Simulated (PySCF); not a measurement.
Choosing a molecule for a target property.

All species are isolated and taken at one optimised geometry, non-relativistic unless stated; the electronic structure was computed with PySCF and density fitting.

The conformers computed, where there is a choice (atom-mapped SMILES and torsion angles):
- `[CH3:1][O:2][C:3](=[O:4])[c:5]1[cH:6][cH:7][n:8][n:9][n:10]1`: C1–O2–C3–O4 0°, O2–C3–C5–C6 180°
- `[CH2:1]=[C:2]([F:3])/[C:4]([F:5])=[CH:6]\[C:7]#[N:8]`: C1–C2–C4–F5 0°
- `[O:1]=[S:2](=[O:3])([Cl:4])[CH2:5][CH2:6][SiH3:7]`: O1–S2–C5–C6 78°, S2–C5–C6–Si7 -53°

(1) Wanted: static isotropic polarisability between 80 au and 87 au (CAM-B3LYP/def2-SVPD) and dipole moment above 1 D (CAM-B3LYP/def2-SVPD), at GFN2-xTB geometries. Which candidate meets both?
A. `c1pcpcp1`
B. `C#CC=O`
C. `COC(=O)c1ccnnn1`
D. `FC1=CC(F)=NC=C1`
E. `N#C/C=C(\C(F)=C)F`
F. `O=S(=O)(Cl)CC[SiH3]`

(2) Wanted: HOMO–LUMO gap between 9.6 eV and 11 eV (CAM-B3LYP/def2-SVPD) and lowest singlet excitation above 5 eV (TDDFT CAM-B3LYP/def2-SVPD), at GFN2-xTB geometries. Which candidate meets both?
A. `COC(=O)C1=NN=NC=C1`
B. `Fc1ncccc1F`
C. `N#CC(C#N)C#N`
D. `C(=O)C#C`
E. `Fc1ccnc(F)c1`
F. `[SiH3]CCS(=O)(Cl)=O`

(3) Wanted: smallest rotational constant between 1 GHz and 1.3 GHz (GFN2-xTB) and lowest triplet excitation (Tamm–Dancoff) above 3 eV (TDA CAM-B3LYP/def2-SVPD), at GFN2-xTB geometries. Which candidate meets both?
A. `O=S(=O)(Cl)CC[SiH3]`
B. `c1pcpcp1`
C. `Fc1ccnc(F)c1`
D. `C#CC=O`
E. `COC(=O)c1ccnnn1`
F. `FC1=CC=CN=C1F`
G. `N#CC(C#N)C#N`

(4) Wanted: HOMO energy between -11 eV and -9.6 eV (CAM-B3LYP/def2-SVPD) and electronic spatial extent ⟨r²⟩ about the centre of nuclear charge below 860 bohr² (CAM-B3LYP/def2-SVPD), at GFN2-xTB geometries. Which candidate meets both?
A. `COC(=O)c1ccnnn1`
B. `Fc1ccnc(F)c1`
C. `FC1=CN=C(F)C=C1`
D. `C(#N)C(C#N)C#N`
E. `C=C(F)/C(F)=C\C#N`
F. `O=S(=O)(Cl)CC[SiH3]`
G. `C#CC=O`

Results:

(1) C. Computed values:
```
            species  static isotropic polarisability  dipole moment
             C#CC=O                          37.5 au         3.08 D
    FC1=CC(F)=NC=C1                          62.0 au         2.07 D
  N#C/C=C(\C(F)=C)F                          71.6 au         4.25 D
    COC(=O)c1ccnnn1                          83.0 au         3.28 D
O=S(=O)(Cl)CC[SiH3]                          91.3 au         3.85 D
           c1pcpcp1                         106.4 au         0.00 D
```

(2) F. Computed values:
| species | HOMO–LUMO gap | lowest singlet excitation |
| --- | --- | --- |
| COC(=O)C1=NN=NC=C1 | 7.14 eV | 3.35 eV |
| C(=O)C#C | 8.64 eV | 3.87 eV |
| Fc1ncccc1F | 8.78 eV | 5.45 eV |
| Fc1ccnc(F)c1 | 9.21 eV | 5.70 eV |
| [SiH3]CCS(=O)(Cl)=O | 9.92 eV | 6.09 eV |
| N#CC(C#N)C#N | 12.23 eV | 7.72 eV |

(3) C. Computed values:
| species | smallest rotational constant | lowest triplet excitation (Tamm–Dancoff) |
| --- | --- | --- |
| COC(=O)c1ccnnn1 | 0.714 GHz | 2.58 eV |
| O=S(=O)(Cl)CC[SiH3] | 0.894 GHz | 5.42 eV |
| c1pcpcp1 | 1.181 GHz | 2.77 eV |
| Fc1ccnc(F)c1 | 1.234 GHz | 4.33 eV |
| FC1=CC=CN=C1F | 1.366 GHz | 4.22 eV |
| N#CC(C#N)C#N | 1.579 GHz | 6.38 eV |
| C#CC=O | 4.561 GHz | 3.26 eV |

(4) G. Computed values:
```csv
species,HOMO energy,electronic spatial extent ⟨r²⟩ about the centre of nuclear charge
C(#N)C(C#N)C#N,-12.43 eV,696 bohr²
O=S(=O)(Cl)CC[SiH3],-10.47 eV,1356 bohr²
C#CC=O,-9.77 eV,268 bohr²
Fc1ccnc(F)c1,-9.35 eV,845 bohr²
C=C(F)/C(F)=C\C#N,-9.09 eV,939 bohr²
FC1=CN=C(F)C=C1,-8.98 eV,871 bohr²
COC(=O)c1ccnnn1,-8.75 eV,1507 bohr²
```

Cost: 9 timed runs behind this (TDDFT CAM-B3LYP/def2-SVPD; inputs of 6 to 15 atoms) needed 4.6 s to 2 min of wall time each (median 33 s), on one thread of Arm Neoverse V2 (where recorded). Some hosts were shared with other jobs.
